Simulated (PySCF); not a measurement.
Someone meant to run CASSCF(2,3)/STO-3G in PySCF on CH$_{12}$Si$_{4}$, singlet, at a GFN2-xTB geometry.

Here is a job for PySCF.
```python
from pyscf import gto, scf, mcscf
import numpy

mol = gto.M(
    atom='''
C    -0.167574   -0.244846   -2.119598
Si   -0.016822   -0.024643   -0.215406
Si   -0.228086    2.270620    0.189855
Si   -1.763369   -1.269528    0.721363
Si    2.092495   -0.853368    0.368790
H    -1.124262    0.116542   -2.487544
H    -0.082452   -1.289375   -2.407619
H     0.610381    0.301688   -2.646265
H    -0.124167    2.557418    1.623019
H    -1.511287    2.826897   -0.250451
H     0.803193    3.078627   -0.468547
H    -3.094639   -0.806745    0.317105
H    -1.715952   -2.694452    0.378953
H    -1.727678   -1.195682    2.184361
H     2.271684   -2.273608    0.051467
H     3.199849   -0.154778   -0.291243
H     2.321710   -0.720593    1.809926
''',
    basis='sto-3g',
    charge=0,
    spin=0,
    verbose=4,
)

mf = scf.RHF(mol)
mf.kernel()
mc = mcscf.CASSCF(mf, 3, 3)
mc.fix_spin_(ss=0.0)
mc.kernel()
occ = numpy.linalg.eigvalsh(mc.fcisolver.make_rdm1(mc.ci, mc.ncas, mc.nelecas))[::-1]
ss = mc.fcisolver.spin_square(mc.ci, mc.ncas, mc.nelecas)[0]
print('natural occupations', occ.round(4), ' <S^2>', round(ss, 4))
```

What the program printed (banner, timings and long lists left out):

```
number of NR cGTOs = 53
basis = sto-3g
ecp = {}

******** <class 'pyscf.scf.hf.RHF'> ********
method = RHF
initial guess = minao
damping factor = 0
level_shift factor = 0
DIIS = <class 'pyscf.scf.diis.CDIIS'>
diis_start_cycle = 1
diis_space = 8
diis_damp = 0
SCF conv_tol = 1e-09
SCF conv_tol_grad = None
SCF max_cycles = 50
direct_scf = True
direct_scf_tol = 1e-13
Set gradient conv threshold to 3.16228e-05
Initial guess from minao.
init E= -1185.80837640894
  HOMO = -0.296941907808772  LUMO = 0.153330162354803  gap/eV = 12.25253
cycle= 1 E= -1186.84490230809  delta_E= -1.04  |g|= 0.191  |ddm|= 4.21
  HOMO = -0.294720380873941  LUMO = 0.326275168873617  gap/eV = 16.89815
cycle= 2 E= -1186.86336196436  delta_E= -0.0185  |g|= 0.0453  |ddm|= 0.409
  HOMO = -0.30240742604462  LUMO = 0.327141768022012  gap/eV = 17.13091
cycle= 3 E= -1186.86452025453  delta_E= -0.00116  |g|= 0.0105  |ddm|= 0.115
  HOMO = -0.302037817022589  LUMO = 0.328338549678897  gap/eV = 17.15341
cycle= 4 E= -1186.86456374806  delta_E= -4.35e-05  |g|= 0.000834  |ddm|= 0.0203
  HOMO = -0.301848677213245  LUMO = 0.328592735274527  gap/eV = 17.15518
cycle= 5 E= -1186.86456420313  delta_E= -4.55e-07  |g|= 0.000156  |ddm|= 0.00213
  HOMO = -0.301919711681101  LUMO = 0.328538976697228  gap/eV = 17.15565
cycle= 6 E= -1186.8645642179  delta_E= -1.48e-08  |g|= 3.29e-05  |ddm|= 0.00038
  HOMO = -0.301917103671703  LUMO = 0.328546618575366  gap/eV = 17.15579
cycle= 7 E= -1186.86456421863  delta_E= -7.32e-10  |g|= 5.63e-06  |ddm|= 8.38e-05
  HOMO = -0.301917095135712  LUMO = 0.328546084966058  gap/eV = 17.15578
Extra cycle  E= -1186.86456421865  delta_E= -1.52e-11  |g|= 1.95e-06  |ddm|= 1.14e-05
converged SCF energy = -1186.86456421865
Traceback (most recent call last):
  File "input.py", line 34, in <module>
  File "site-packages/pyscf/mcscf/mc1step.py", line 870, in kernel
  File "site-packages/pyscf/mcscf/casci.py", line 875, in check_sanity
  File "site-packages/pyscf/mcscf/casci.py", line 825, in ncore
AssertionError
```

Problem. Find the mistake and give the fix.

Solution. The active electrons leave an odd number for the core. The run stops with an error: `AssertionError`. Mend: 2 active electrons.
```diff
 mf.kernel()
-mc = mcscf.CASSCF(mf, 3, 3)
+mc = mcscf.CASSCF(mf, 3, 2)
 mc.fix_spin_(ss=0.0)
```
The mended run converges to -1186.87570 Eh.
